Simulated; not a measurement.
# Ligand exchange: C3H3F3 + C2H4AlF → C3H4F2 + C2H3AlF2

Species: C3H3F3 `C=C(F)C(F)F`, singlet; C2H4AlF `C=[CH][AlH][F]`, singlet; C3H4F2 `C=C(F)CF`, singlet; C2H3AlF2 `C=[CH][Al]([F])[F]`, singlet. The partners trade F for H: C–F and Al–H bonds give way to C–H and Al–F.

Shapes, held fixed at every level: PBE0-D4/def2-TZVP. Flexible molecules stand in one conformer, not always the lowest. Programs: an electronic-structure code. The zero-point and thermal change to 298 K, harmonic and unscaled (PBE0-D4/def2-TZVP), is +9.8 kJ/mol.

```
               level                   kind  ΔH(298 K) (kJ/mol)  less CCSD(T)/CBS estimate core time (sum over the molecules)
    SPW92/def2-TZVPP                    LDA              -207.6                      +28.5                               10 s
 B3LYP-D4/def2-TZVPP          global hybrid              -228.0                       +8.1                               34 s
   B2PLYP/def2-TZVPP          double hybrid              -232.6                       +3.5                               43 s
      MP2/def2-TZVPP    perturbation theory              -239.9                       -3.8                                  –
    CCSD(T)/def2-SVP  coupled cluster or CI              -213.0                      +23.1                               47 s
       CCSD/def2-SVP  coupled cluster or CI              -216.2                      +19.9                                  –
CCSD(T)/CBS estimate  coupled cluster or CI              -236.1                        0.0                             21 min
```

The highest level, CCSD(T)/CBS estimate, gives ΔH(298 K) = -236.1 kJ/mol; the levels span -239.9 to -207.6. The column of differences is taken from that level and isn't an error. No measured value is set beside it here. The CBS estimate extrapolates MP2 from def2-TZVPP and def2-QZVPP and adds CCSD(T) − MP2 in the triple-zeta set, cores frozen. Core time is wall time times threads, on shared x86 and Arm servers, and rough.

Run times: 24 of the runs behind this (inputs of 8 to 9 atoms) took 0.7 s to 2.6 min of wall time each (median 4.8 s), on 2 to 4 threads of Arm Neoverse V1 (where recorded). For example: B3LYP-D4/def2-TZVPP single point (4 runs), 2.1 to 4.7 s each; CCSD(T)/def2-SVP single point (4 runs), 1.6 to 6 s each; PBE0-D4/def2-TZVP vibrational analysis (4 runs), 58 s to 2.2 min each; CCSD(T)/def2-TZVPP single point (4 runs), 17 s to 2.6 min each. Each time covers all that its run computed. Some hosts were shared, and the program was a development build.
